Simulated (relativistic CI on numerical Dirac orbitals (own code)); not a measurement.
**What each ingredient does to the levels of Es⁹⁷⁺**

Base calculation: Dirac-Coulomb-Breit CI, orbitals from a KLI potential per configuration, a model potential for QED, unscaled Slater integrals.

CI space: 1s2, 1s 2s, 1s 2p, 1s 3s, 1s 3p, 1s 3d, 1s 4s, 1s 4p, 1s 4d, 1s 4f, 1s 5s, 1s 5p, 1s 5d, 1s 5f, 1s 5g, 1s 6s, 1s 6p, 1s 6d, 2s2. Levels of other configurations are missing.

The lowest level and the first level of each name with at least 55 % of one term (blank where a level has no safe partner in the second run):

| Level | Base (eV) | Shift (eV) |
| --- | --- | --- |
| 1s2 1S_0 | 0 | 0 |
| 1s 2s 3S_1 | 114078 | -15260 |
| 1s 2p 3P°_1 | 114221 | -15305 |
| 1s 2p 3P°_0 | 114378 | -15461 |
| 1s 2s 1S_0 | 114395 | -15460 |
| 1s 2p 3P°_2 | 120524 | -21607 |
| 1s 2p 1P°_1 | 120593 | -21586 |
| 1s 3s 3S_1 | 137228 | -20144 |
| 1s 3p 3P°_1 | 137262 | -20151 |
| 1s 3p 3P°_0 | 137302 | -20190 |
| 1s 3s 1S_0 | 137311 | -20197 |
| 1s 3p 3P°_2 | 139143 | -22032 |
| 1s 3d 3D_2 | 139150 | -22022 |
| 1s 3d 3D_1 | 139160 | -22032 |

At this charge energies of transitions that change n are usually good to better than 1 %, and those within a shell (Δn = 0) to a few per cent.

(1) One thing was changed in a second run, which moved the levels as shown. Which?
A. Breit term removed
B. non-relativistic limit
C. QED terms removed
D. valence Slater integrals scaled by 0.9
E. configuration mixing switched off

Answers

(1) B. Non-relativistic limit. Without relativity the fine structure collapses and s electrons lose their extra binding.

LS names give the leading component of a level, which can be under half, so a name can repeat, a term be missing and a line seem to break the LS rules.

Of two timed runs behind this, the shorter needed 0.27 s of wall time and the longer 2.2 s, on one thread (processor not recorded).
